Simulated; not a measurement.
`C=CC(C)=O` + `[OH][SnH3]` → `CC(=O)[O][SnH3]` + `C=C`  (substitution at a C–C bond)

Program: an electronic-structure code. Geometries: PBE0-D4/def2-TZVP. ΔE: electronic, gas phase. CBS: MP2 limit from def2 TZ/QZ plus the TZ coupled-cluster correction, frozen cores. This one scheme is used for every species. Functionals use def2-TZVPP. def2 core potentials past Kr. For Sn outer-core shells are correlated without core-valence functions, which leaves a few kJ/mol of doubt a bond. One conformer a species, not always the lowest. Close contacts that the SMILES don't draw, and that count in the energies: Sn···O 2.65 Å in `CC(=O)[O][SnH3]`.

`C=CC(C)=O`:

Cartesian coordinates in Å:
```
C -1.500 0.435 -0.571
C -0.261 0.410 -1.051
C 0.931 -0.042 -0.297
C 0.763 -0.514 1.122
O 2.017 -0.023 -0.833
H -2.332 0.778 -1.174
H -1.730 0.116 0.439
H -0.044 0.733 -2.065
H 0.076 -1.363 1.170
H 1.734 -0.811 1.513
H 0.346 0.279 1.747
```

`[OH][SnH3]`:

```xyz
6

O    -1.365   -0.592    0.201
Sn    0.359    0.341    0.007
H    -1.339   -1.503   -0.100
H     0.792    0.339   -1.647
H     1.529   -0.482    0.942
H     0.023    1.897    0.596
```

`CC(=O)[O][SnH3]`:

Cartesian coordinates in Å:
```
C 1.137 1.673 0.370
C 0.130 0.613 0.052
O -1.024 0.847 -0.278
O 0.563 -0.617 0.149
Sn -1.037 -1.807 -0.344
H 1.996 1.569 -0.295
H 1.500 1.534 1.390
H 0.693 2.659 0.260
H -1.465 -1.556 -1.966
H -0.220 -3.295 -0.141
H -2.272 -1.620 0.803
```

`C=C`:

```xyz
6

C     0.535   -0.269    0.281
C    -0.535    0.269   -0.281
H     1.341   -0.687   -0.313
H     0.651   -0.314    1.358
H    -1.341    0.687    0.313
H    -0.651    0.314   -1.358
```

| level | ΔE (eV) |
| --- | --- |
| LDA (SPW92) | -0.75 |
| r2SCAN-D4 | -0.73 |
| r2SCAN | -0.73 |
| PBE0 | -0.68 |
| CAM-B3LYP | -0.69 |
| CCSD/def2-TZVPP | -0.66 |
| MP2/CBS(def2) | -0.62 |
| CCSD/CBS(def2) | -0.64 |

(1) What does CCSD(T)/CBS give? (Best estimate.)

Largest T1 diagnostic among the species: 0.016.

Results:

(1) The calculation gave: -0.66 eV. The listed levels differ from it by -0.09, -0.07, -0.07, -0.02, -0.03, 0.00, 0.04, 0.02 eV.

In def2-TZVPP, CCSD(T) changes the Hartree–Fock value by +0.04 eV (the triples alone add −0.01 eV) and MP2 changes it by +0.08 eV. Leaving LDA and LC-ωPBE aside and taking each functional with its dispersion term where it has one, the values, not all of them listed here, spread over 0.07 eV, from r2SCAN-D4 to revPBE-D4. LDA lies −0.08 eV from PBE without D4. At CCSD(T), def2-SVP lies −0.23 eV from the extrapolated value and def2-TZVPP −0.02 eV.

CCSD(T)/CBS has its own doubt, a few kJ/mol and more with outer-core shells, so smaller differences from it don't rank the levels.

Wall-clock times of runs on species here (6 to 11 atoms): revPBE-D4/def2-TZVPP single point (4 runs), 0.45 to 2 s each; LC-wPBE/def2-TZVPP single point (4 runs), 0.65 to 2.5 s each; PBE-D4/def2-TZVPP single point (4 runs), 0.65 to 2.5 s each; CCSD(T)/def2-SVP single point (4 runs), 0.35 to 8.5 s each; PBE0-D4/def2-TZVP relaxation (4 runs), 2.9 to 70 s each; PBE0-D4/def2-TZVP vibrational analysis (4 runs), 12 s to 2.5 min each. They ran on 2 to 4 threads of various AMD EPYC and Arm Neoverse processors. The hosts were shared, and the program was a development build.
